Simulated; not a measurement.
# Molecular dynamics of Cl₂H₆OSiSn

Input file:

```yaml
crystal:
  periodic: [false, false, false]
  atoms:
    - { symbol: Sn, position_ang: [0.111534, 0.219499, -0.094649] }
    - { symbol: H, position_ang: [-0.888907, 0.673397, 1.61287] }
    - { symbol: Cl, position_ang: [2.111641, 0.1738, -1.368003] }
    - { symbol: Cl, position_ang: [-1.114657, 1.821598, -1.273461] }
    - { symbol: H, position_ang: [-0.43808, -1.391915, -0.122401] }
    - { symbol: O, position_ang: [1.230942, 0.939802, 1.552943] }
    - { symbol: Si, position_ang: [2.789817, 1.531431, 1.884488] }
    - { symbol: H, position_ang: [3.77399, 0.418384, 1.798978] }
    - { symbol: H, position_ang: [3.135039, 2.616308, 0.926924] }
    - { symbol: H, position_ang: [2.734162, 2.065844, 3.27445] }
    - { symbol: H, position_ang: [0.072519, 0.928252, 1.918559] }
basis:
  gaussian: { orbitals: def2-SVP }
hamiltonian:
  xc: pbe0
  dispersion: d4
md:
  timestep: 0.5
  n_steps: 200
  ensemble: nve
  temperature: 100.0
  initial_velocities: maxwell_boltzmann
  seed: 11359
```

Launched with:

```bash
$ dft run input.yaml --threads 4 --pin off --max-ram 5120MiB --backend cpu --events-out ev --progress --plain --runs-dir out
```

It starts at the highest image of a converged band, a first-order saddle point between two minima.

Output, in part (step lines, the closing report, with atoms numbered from 0):

```
md step     0: t =     0.00 fs  T =   100.0 K  F+E_penalty+E_count = -40875.05269530 eV  E_kin = 0.116334 eV  conserved = -40874.93636130 eV  (25 SCF iters)
md step     1: t =     0.50 fs  T =    99.6 K  F+E_penalty+E_count = -40875.05218539 eV  E_kin = 0.115827 eV  conserved = -40874.93635848 eV  (24 SCF iters)
md step     2: t =     1.00 fs  T =    98.3 K  F+E_penalty+E_count = -40875.05066647 eV  E_kin = 0.114318 eV  conserved = -40874.93634860 eV  (24 SCF iters)
md step     3: t =     1.50 fs  T =    96.2 K  F+E_penalty+E_count = -40875.04829727 eV  E_kin = 0.111964 eV  conserved = -40874.93633315 eV  (23 SCF iters)
md step     4: t =     2.00 fs  T =    93.7 K  F+E_penalty+E_count = -40875.04532356 eV  E_kin = 0.109009 eV  conserved = -40874.93631465 eV  (23 SCF iters)
md step     5: t =     2.50 fs  T =    90.9 K  F+E_penalty+E_count = -40875.04203883 eV  E_kin = 0.105743 eV  conserved = -40874.93629614 eV  (23 SCF iters)
md step     6: t =     3.00 fs  T =    88.1 K  F+E_penalty+E_count = -40875.03873640 eV  E_kin = 0.102456 eV  conserved = -40874.93628064 eV  (24 SCF iters)
md step     7: t =     3.50 fs  T =    85.4 K  F+E_penalty+E_count = -40875.03566192 eV  E_kin = 0.099391 eV  conserved = -40874.93627044 eV  (23 SCF iters)
[... lines left out ...]
Total energy: -40875.79608962 eV, -1502.1577996840 hartree
Atom 0 at     0.344948     0.294496    -0.087828 Å, force    -0.294667     0.677337     0.065247 eV/Å
Atom 1 at    -5.878172     0.997379     3.684023 Å, force    -0.106661     0.013135    -0.245908 eV/Å
Atom 2 at     2.048158    -0.073115    -1.752421 Å, force    -0.646495     0.209994     0.968995 eV/Å
Atom 3 at    -1.194851     1.797033    -1.116986 Å, force     0.596692    -0.327601     0.357342 eV/Å
Atom 4 at    -0.598530    -1.080529     0.278195 Å, force     0.276405    -0.041764     0.004627 eV/Å
Atom 5 at     0.948554     1.126940     1.690287 Å, force    -1.033931    -0.747247    -1.597763 eV/Å
Atom 6 at     2.547973     1.442953     1.894099 Å, force     1.367530     0.334791     0.496052 eV/Å
Atom 7 at     3.331770     0.220291     1.509122 Å, force     0.038843     0.054490     0.146699 eV/Å
Atom 8 at     3.020488     2.551283     1.021993 Å, force    -0.026406     0.114215    -0.173901 eV/Å
Atom 9 at     2.875708     1.870967     3.307448 Å, force    -0.278543    -0.274155    -0.266847 eV/Å
Atom 10 at    -5.577925     0.961190     4.374056 Å, force     0.107232    -0.013194     0.245456 eV/Å
Dipole moment:    -0.016241    -0.387576     0.172396 e Å
```

The steps, from the saved trajectory:

```csv
time (fs),T (K),potential energy less start (eV),conserved less start (meV/atom)
0,100,0.000,0.00
3,88,0.014,0.01
6,77,0.027,0.01
9,71,0.034,0.01
12,91,0.010,0.02
15,164,-0.074,0.00
18,276,-0.205,0.01
21,420,-0.373,0.00
24,551,-0.525,-0.01
27,658,-0.650,-0.01
30,747,-0.753,0.00
33,808,-0.823,0.01
36,845,-0.867,-0.01
39,836,-0.857,-0.02
42,801,-0.816,-0.01
45,767,-0.775,0.01
48,741,-0.745,0.01
51,732,-0.736,-0.01
54,716,-0.717,-0.01
57,724,-0.726,0.01
60,778,-0.789,0.01
63,850,-0.873,0.00
66,908,-0.940,-0.02
69,910,-0.942,-0.02
72,871,-0.898,0.00
75,813,-0.830,0.01
78,753,-0.760,0.01
81,722,-0.723,-0.01
84,705,-0.704,-0.01
87,711,-0.710,0.00
90,720,-0.721,0.01
93,721,-0.723,0.00
96,728,-0.731,-0.01
99,733,-0.737,-0.01
```

The run went to its last step. The conserved energy stayed within 0.027 meV per atom of its start (net change -0.0094 meV per atom), so the integration is sound. The kinetic energy rose, since the run started high on the potential surface and went downhill. It ends in pieces (Cl2H4OSiSn + H2), so much of that is their flight and rotation, not heat. A run of 0.1 ps of so small a system gives no equilibrium averages. The orbitals stay closed-shell, which can raise the energy where a bond breaks towards radicals; this wasn't checked here.

Between its relaxed ends the band would form Sn1–O6, H2–H11 and break Sn1–H2, O6–H11. These pairs go: Sn1–O6 2.12 → 2.05 Å, H2–H11 1.04 → 0.75 Å, Sn1–H2 2.03 → 7.31 Å, O6–H11 1.21 → 7.06 Å. In the last frame they stand as after the step (other bonds may differ from the relaxed reactants and products). It ends as Cl2H4OSiSn + H2. Pairs count as bonded within 1.25 times the sum of covalent radii (0.12 Å more for H–H).

Last frame:

```xyz
11
Properties=species:S:1:pos:R:3
Sn 0.345 0.294 -0.088
H -5.878 0.997 3.684
Cl 2.048 -0.073 -1.752
Cl -1.195 1.797 -1.117
H -0.599 -1.081 0.278
O 0.949 1.127 1.690
Si 2.548 1.443 1.894
H 3.332 0.220 1.509
H 3.021 2.551 1.022
H 2.876 1.871 3.307
H -5.578 0.961 4.374
```

Run time: 7 min on 4 threads of Arm Neoverse V2 (shared host), peak memory 0.36 GiB.
